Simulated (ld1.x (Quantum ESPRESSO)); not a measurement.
# PBE PAW dataset for nitrogen, non-relativistic all-electron reference.

| Property | Result |
| --- | --- |
| Element | nitrogen (N) |
| Generator | ld1.x (Quantum ESPRESSO) 7.5 |
| Type | PAW |
| Functional | PBE |
| Relativity | non-relativistic |
| Frozen core | [He] |
| Valence charge | 5 |
| Reference configuration | 2s2 2p2 (charge +1) |
| Partial waves | 2s (bound): rcut 0.90, rcutus 1.10 bohr; 2s channel at -0.7 Ry: rcut 0.90, rcutus 1.10 bohr; 2p (bound): rcut 1.95, rcutus 2.55 bohr; 2p channel at -0.85 Ry: rcut 1.95, rcutus 2.55 bohr |
| Local potential | all-electron potential smoothed inside 1.15 bohr (lloc = -1) |
| Core correction | Bessel-smoothed model core inside 0.80 bohr |
| Augmentation charge | BG, radius 0.75 bohr |

Does the generator finish with these settings?

Yes, a potential is produced and its reference levels are reproduced.

Is the overlap operator S = 1 + Σ q|β⟩⟨β| positive definite (Bessel basis up to 400 Ry)?

No: its lowest eigenvalue is -0.850, in the p channel, so the generalised eigenproblem breaks down once the basis is large enough.

Test run stopped at test 1 of 7 (negative rho).

The ghost test of this file was not conclusive. Its overlap operator is not positive definite in a basis up to 400 Ry (lowest eigenvalue p -0.85), so the file is unfit for use: the generalised eigenproblem breaks down once the basis is large enough, and its test numbers describe a broken file.

The calculation behind this needed 0.63 s (wall time) on one thread (processor not recorded).
